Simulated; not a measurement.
BF₃ (SMILES FB(F)F), singlet, geometry from GFN2-xTB.

Here is a job for the program.
Input:
```yaml
crystal:
  periodic: [false, false, false]
  atoms:
    - {symbol: B, position_ang: [-0.00000000, 0.00000000, -0.00000000]}
    - {symbol: F, position_ang: [-0.00659779, 1.30036204, -0.00088081]}
    - {symbol: F, position_ang: [1.12944220, -0.64446528, 0.00325160]}
    - {symbol: F, position_ang: [-1.12284440, -0.65589676, -0.00237079]}
basis:
  gaussian:
    orbitals: 6-31G*
hamiltonian:
  xc: blyp
```

Q: Give the number of basis functions at the level BLYP/6-31G*.

A: 60

Q: Predict the total energy from BLYP/6-31G*.

A: -324.510878 Ha
